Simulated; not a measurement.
All-electron atom: Th4+ in [Rn]. Method: scalar-relativistic Kohn-Sham, LDA (Slater exchange, Perdew-Wang correlation), spin-polarised, spherical densities, point nucleus; computed with a radial shooting solver on a logarithmic mesh with Libxc functionals.

Normalised radial functions P(r) = r R(r), r in bohr:

r	5p	6p	5f
0.002794	0.0246	0.0105	0.0000
0.004338	0.0487	0.0208	0.0000
0.006736	0.0936	0.0399	0.0000
0.01046	0.1700	0.0724	0.0001
0.01624	0.2790	0.1189	0.0006
0.02521	0.3798	0.1616	0.0026
0.03915	0.3449	0.1463	0.0109
0.06079	0.0119	0.0037	0.0402
0.09439	-0.4714	-0.2012	0.1219
0.1454	-0.3616	-0.1480	0.2750
0.2258	0.5496	0.2407	0.4155
0.3505	0.5329	0.1892	0.2845
0.5443	-0.9026	-0.4163	-0.2286
0.8451	-1.2653	-0.1832	-0.7602
1.312	-0.4415	0.7252	-0.8534
2.037	-0.0419	0.7794	-0.5458
3.163	-0.0007	0.2427	-0.1869
4.912	0.0000	0.0184	-0.0243

5p: eigenvalue -223.92 eV, 3 radial nodes at r = 0.0614, 0.176, 0.419 bohr, <r> = 0.784 bohr, 90 % of the charge inside 1.12 bohr. 6p: eigenvalue -55.275 eV, 4 radial nodes at r = 0.0613, 0.174, 0.404, 0.923 bohr, <r> = 1.81 bohr, 90 % of the charge inside 2.57 bohr. 5f (empty): eigenvalue -36.314 eV, 1 radial node at r = 0.460 bohr, <r> = 1.45 bohr, 90 % of the charge inside 2.28 bohr.

The run behind this took 0.45 s (wall time) on one thread of Arm Neoverse N1. The host was shared with other jobs.
